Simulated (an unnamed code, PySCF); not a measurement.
Species: CH$_{2}$N (charge 0, doublet). SMILES: [CH2][N]
Geometry: optimised at B3LYP-D3(BJ)/def2-TZVP (unnamed code).

Property: vertical ionisation energy (to the singlet state of charge +1; each state is the SCF solution reached for its spin; the UHF <S^2> is 0.93 for the doublet (pure: 0.75); for the singlet the Hartree-Fock reference is unstable and T1 is 0.039), in eV. Cores are frozen in MP2, double hybrids, RPA and coupled cluster. Open shells: UHF or UKS. Spin-orbit coupling is left out. Non-relativistic. Basis-set limits of correlation are two-point, X^-3; Hartree-Fock from the larger set. The bracket is a focal-point correction in the basis named.

```json
[
 {"level": "HF/def2-QZVPPD", "program": "unnamed code", "vertical ionisation energy (eV)": "10.33"},
 {"level": "r2SCAN/def2-TZVPD", "program": "unnamed code", "vertical ionisation energy (eV)": "10.77"},
 {"level": "PBE0/def2-TZVPD", "program": "unnamed code", "vertical ionisation energy (eV)": "10.74"},
 {"level": "BHLYP/def2-TZVPD", "program": "unnamed code", "vertical ionisation energy (eV)": "…"},
 {"level": "M06-2X/def2-TZVPD", "program": "PySCF", "vertical ionisation energy (eV)": "…"},
 {"level": "wB97M-V/def2-TZVPD", "program": "unnamed code", "vertical ionisation energy (eV)": "10.48"},
 {"level": "wB97X-V/def2-TZVPD", "program": "unnamed code", "vertical ionisation energy (eV)": "…"},
 {"level": "MP2/aug-cc-pVDZ", "program": "unnamed code", "vertical ionisation energy (eV)": "…"},
 {"level": "MP2/def2-TZVPPD", "program": "unnamed code", "vertical ionisation energy (eV)": "10.51"},
 {"level": "RI-MP2/aug-cc-pVTZ", "program": "unnamed code", "vertical ionisation energy (eV)": "10.52"},
 {"level": "RI-MP2/def2-TZVPPD", "program": "unnamed code", "vertical ionisation energy (eV)": "10.51"},
 {"level": "RI-MP2/CBS(def2-TZVPPD,def2-QZVPPD)", "program": "unnamed code", "vertical ionisation energy (eV)": "…"},
 {"level": "SCS-MP2/def2-SVPD", "program": "unnamed code", "vertical ionisation energy (eV)": "10.33"},
 {"level": "SCS-MP2/def2-TZVPPD", "program": "unnamed code", "vertical ionisation energy (eV)": "10.35"},
 {"level": "CCSD/aug-cc-pVDZ", "program": "unnamed code", "vertical ionisation energy (eV)": "10.45"},
 {"level": "CCSD/def2-TZVPPD", "program": "unnamed code", "vertical ionisation energy (eV)": "10.54"},
 {"level": "CCSD(T)/aug-cc-pVDZ", "program": "unnamed code", "vertical ionisation energy (eV)": "10.40"},
 {"level": "CCSD(T)/def2-SVPD", "program": "unnamed code", "vertical ionisation energy (eV)": "10.45"},
 {"level": "CCSD(T)/def2-TZVPPD", "program": "unnamed code", "vertical ionisation energy (eV)": "10.51"},
 {"level": "RI-MP2/CBS(aug-cc-pVTZ,aug-cc-pVQZ)+[CCSD(T)-MP2]/aug-cc-pVDZ", "program": "unnamed code", "vertical ionisation energy (eV)": "10.54"},
 {"level": "CCSD(T)/CBS(def2-TZVPPD,def2-QZVPPD)", "program": "unnamed code", "vertical ionisation energy (eV)": "10.58"}
]
```

Fill in the missing entries.


- BHLYP/def2-TZVPD, vertical ionisation energy (eV): 10.75
- M06-2X/def2-TZVPD, vertical ionisation energy (eV): 10.65
- wB97X-V/def2-TZVPD, vertical ionisation energy (eV): 10.61
- MP2/aug-cc-pVDZ, vertical ionisation energy (eV): 10.42
- RI-MP2/CBS(def2-TZVPPD,def2-QZVPPD), vertical ionisation energy (eV): 10.56
